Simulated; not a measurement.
Reactions of CH$_{4}$BF (`CBF`).

Gas-phase electronic energies from the program, PBE0-D4/def2-TZVP geometries. CCSD(T)/CBS adds triple-zeta CCSD(T) − MP2 to the extrapolated MP2 energy (def2 sets, frozen cores). This one scheme is used for every species. Functionals use def2-TZVPP. def2 core potentials past Kr. For Te outer-core shells are correlated without core-valence functions, which leaves a few kJ/mol of doubt a bond. One conformer a species, not always the lowest.

```csv
reaction,PBE-D4 (kJ/mol),CCSD(T)/CBS(def2) (kJ/mol)
`CBF` + `BS` → `BSBC` + H–F,80,77
`CBF` + CH₃OH → `COBF` + CH₄,-144,-147
`CBF` + `BC` → `BCBC` + H–F,127,127
`CBF` + `OC(F)(F)F` → `FBOC(F)(F)F` + CH₄,-115,-122
`CBF` + H₂Te → `CB[TeH]` + H–F,68,67
`CBF` + H₂O → `CBO` + H–F,4,5
```

Largest T1 diagnostic: 0.015, for `BS`.

Wall times of runs on species here: PBE0-D4/def2-TZVP vibrational analysis (15 runs), 0.8 s to 3.3 min each. They ran on 2 to 4 threads of various AMD EPYC, Arm Neoverse and Intel Xeon processors (where recorded). Some shared hosts; development build.
